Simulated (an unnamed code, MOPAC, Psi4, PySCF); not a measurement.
System: NH4 (charge 0, doublet). SMILES: N.[H]
Coordinates optimised at B3LYP-D3(BJ)/def2-TZVP (unnamed code):
```
N
H 1 1.0127
H 1 1.0127 2 108.29
H 1 1.0127 2 108.29 3 -117.21
H 3 2.3974 1 87.35 2 -58.60
```
Charge 0, spin multiplicity 2.

Wanted: vertical ionisation energy to the triplet, in eV. Terms: 6-311+G** with 5d; no spin-orbit coupling; each state is the SCF solution reached for its charge and spin; valence correlation only; no dispersion term unless named; open shells spin-unrestricted; six Cartesian d functions in 6-31G* and its kin unless marked 5d; non-relativistic; PM7 with its own dispersion and hydrogen-bond terms. CBS(X,Y): correlation extrapolated as X^-3; Hartree-Fock from the larger set. First-principles rows: single points at B3LYP-D3(BJ) geometries (unnamed code). Semi-empirical rows: differences of heats of formation at the shared geometry for vertical values.

Coupled cluster (unnamed code) is a level with limits of its own, used here on species with T1 under 0.025 (0.045 for open shells) and stable references: CCSD(T)/CBS(def2-TZVPPD,def2-QZVPPD).

Value to compare with, CCSD(T)/CBS(def2-TZVPPD,def2-QZVPPD) (unnamed code): 10.85 eV.

| level | program | vertical ionisation energy to the triplet (eV) | difference |
|---|---|---|---|
| PM3 | MOPAC | 9.56 | -1.29 |
| PM6 | MOPAC | 9.94 | -0.91 |
| PM7 | MOPAC | 10.20 | -0.65 |
| MNDO | MOPAC | 10.50 | -0.35 |
| HF/6-31G* | unnamed code | 9.18 | -1.67 |
| HF/6-311+G** | unnamed code | 9.25 | -1.60 |
| PBE/6-31G* | unnamed code | 10.62 | -0.23 |
| B3LYP/6-31G* | unnamed code | 10.70 | -0.15 |
| B3LYP/6-311+G** | unnamed code | 10.93 | 0.08 |
| M06-2X/6-31G* (5d) | PySCF | 10.67 | -0.18 |
| wB97X-D/6-31G* | Psi4 | 10.64 | -0.21 |
| MP2/6-31G* | unnamed code | 10.26 | -0.59 |
| MP2/6-311+G** | unnamed code | 10.59 | -0.26 |
| PBE/def2-TZVPD | unnamed code | 10.88 | 0.03 |
| PBE0/def2-TZVPD | unnamed code | 10.72 | -0.13 |
| wB97M-V/def2-TZVPD | unnamed code | 10.84 | -0.01 |

Among the 13 habitual levels, HF/6-31G* lies farthest from CCSD(T)/CBS(def2-TZVPPD,def2-QZVPPD) (unnamed code) (-1.67 eV) and B3LYP/6-311+G** nearest (0.08); 1 of 13 lie above it, and their mean absolute difference is 0.63 eV, the median 0.35. One case shows no general order.

The levels are drawn from those run, B3LYP/6-31G* more often than the rest, none by its result; left out are runs that failed, that the program found above a lower state of the same kind, or whose <S^2> lies over 0.5 above the pure value.
